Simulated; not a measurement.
All-electron atom: Md+ in [Rn] 5f13 7s1. Method: Dirac Kohn-Sham, PBEsol, spin-unpolarised, spherical densities, finite nucleus; open shells are shared between the two j in proportion to 2j + 1; Fermi nuclear charge, rms radius 5.89 fm (estimated from 0.836 A^(1/3) + 0.57 fm); computed with a radial shooting solver on a logarithmic mesh with Libxc functionals.

Spin-orbit splittings of the eigenvalues, e(l+1/2) - e(l-1/2), with zeta = 2 splitting/(2l+1) and mean radii in bohr:

shell  occ.  splitting (eV)  zeta (eV)  <r> j=l-1/2  <r> j=l+1/2
2p        6            6155       4103      0.03878      0.05031
3p        6            1452      968.3       0.1188       0.1395
3d       10           277.0      110.8       0.1196       0.1255
4p        6           396.1      264.1       0.2713       0.3104
4d       10           69.93      27.97       0.3038       0.3149
4f       14           19.54      5.584       0.2971       0.3024
5p        6           103.7      69.13       0.5724       0.6546
5d       10           15.27      6.108       0.7141       0.7422
5f       13           2.145     0.6130        1.066        1.111
6p        6           15.58      10.39        1.374        1.667

Time and hardware: the run behind this took 0.22 s on one thread (processor not recorded).
